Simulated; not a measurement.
`C=C(C)[SeH]` + `CBC` → `CB(C)[SeH]` + `C=CC`  (formal exchange of groups at the Se–C bond)

Calculated with an electronic-structure code (gas phase, PBE0-D4/def2-TZVP geometries, no zero-point term in ΔE). CBS: MP2 limit from def2 TZ/QZ plus the TZ coupled-cluster correction, frozen cores. For Se outer-core shells are correlated without core-valence functions, which leaves a few kJ/mol of doubt a bond. Scalar relativity is left out up to krypton. One conformer a species, not always the lowest.

`C=C(C)[SeH]`:

```xyz
10

C     0.183    1.543    0.090
C    -0.173    0.267    0.181
C     0.613   -0.866   -0.386
Se   -1.738   -0.186    1.181
H    -0.421    2.345    0.496
H     1.112    1.816   -0.399
H     1.498   -0.495   -0.907
H     0.012   -1.440   -1.098
H     0.928   -1.557    0.400
H    -2.012   -1.426    0.442
```

`CBC`:

```xyz
10

C    -0.508   -0.152    1.276
B     0.330   -0.466    0.001
C     0.316    0.426   -1.276
H     0.205    0.278    1.998
H    -0.908   -1.042    1.768
H    -1.302    0.585    1.138
H     1.024   -1.450    0.002
H     1.285    0.496   -1.776
H    -0.105    1.424   -1.139
H    -0.338   -0.099   -1.992
```

`CB(C)[SeH]`:

Cartesian coordinates in Å:
```
C -1.338 0.748 -0.240
B -0.138 -0.254 -0.146
C 1.211 0.146 0.538
Se -0.407 -1.998 -0.942
H -2.170 0.430 -0.870
H -1.732 0.917 0.770
H -0.994 1.728 -0.589
H 1.040 0.756 1.431
H 1.765 0.788 -0.160
H 1.865 -0.686 0.800
H 0.898 -2.576 -0.592
```

`C=CC`:

Z-matrix (Å, degrees):
```
C
C 1 1.490
H 1 1.095 2 111.0
H 1 1.095 2 111.0 3 118.3
H 1 1.092 2 111.5 3 -120.8
C 2 1.325 1 125.1 3 120.8
H 2 1.088 1 116.2 3 -59.2
H 6 1.084 2 121.6 1 -180.0
H 6 1.086 2 121.4 1 0.0
```

| level | ΔE (kcal/mol) |
| --- | --- |
| MP2/def2-QZVPP | -29.3 |
| CCSD/CBS(def2) | -30.0 |

**Question.** What does CCSD(T)/CBS give? (Estimate.)

**Answer.** The program gave: -29.9 kcal/mol. The listed levels differ from it by 0.6, -0.1 kcal/mol.

Largest T1 diagnostic among the species: 0.011.

CCSD(T)/CBS has its own doubt, a few kJ/mol and more with outer-core shells, so smaller differences from it don't rank the levels.

Wall times of runs on species here (9 to 11 atoms): MP2/def2-QZVPP single point (4 runs), 7.5 to 23 s each; PBE0-D4/def2-TZVP relaxation (4 runs), 17 to 41 s each; PBE0-D4/def2-TZVP vibrational analysis (3 runs), 38 s to 1.9 min each. They ran on 2 to 4 threads of Arm Neoverse V2 (where recorded). Some hosts were shared with other jobs. The program was a development build.
